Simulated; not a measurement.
Polarisability of the magnesium ion Mg+, [Ne] 3s1, at imaginary frequency. Method: scalar-relativistic Kohn-Sham, LB94 model potential, spin-polarised, spherical densities, finite nucleus; open shells are filled with parallel spins first; Fermi nuclear charge, rms radius 3.057 fm; computed with a radial shooting solver on a logarithmic mesh with Libxc functionals. Response by self-consistent Sternheimer equations with the Hartree and adiabatic LDA kernel, the relativistic mass of each level held fixed and spin-orbit coupling left out.

| w (hartree) | alpha1(iw) (bohr^3) | alpha2(iw) (bohr^5) |
|---|---|---|
| 0.00266 | 27.12 | 137.9 |
| 0.0143 | 26.97 | 137.7 |
| 0.0360 | 26.13 | 136.3 |
| 0.0697 | 23.75 | 132.2 |
| 0.118 | 19.28 | 122.6 |
| 0.186 | 13.59 | 105.4 |
| 0.280 | 8.463 | 81.19 |
| 0.413 | 4.880 | 55.00 |
| 0.605 | 2.740 | 32.91 |
| 0.892 | 1.556 | 17.72 |
| 1.35 | 0.9130 | 8.697 |
| 2.12 | 0.5424 | 3.878 |
| 3.59 | 0.2959 | 1.514 |
| 6.94 | 0.1214 | 0.4611 |
| 17.5 | 0.02630 | 0.08025 |

Static values: alpha1 = 27.13 bohr^3 (4.020 angstrom^3; uncoupled 31.49), alpha2 = 137.9 bohr^5, alpha3 = 1351 bohr^7. C6 = 104.9, C8 = 3427, triple-dipole C9 = 2093 atomic units. One-pole (London) frequency 4 C6 / (3 alpha1^2) = 0.190 hartree, against 0.580 for minus the highest occupied eigenvalue.

The calculation behind this took 0.74 s of wall time on one thread (processor not recorded).
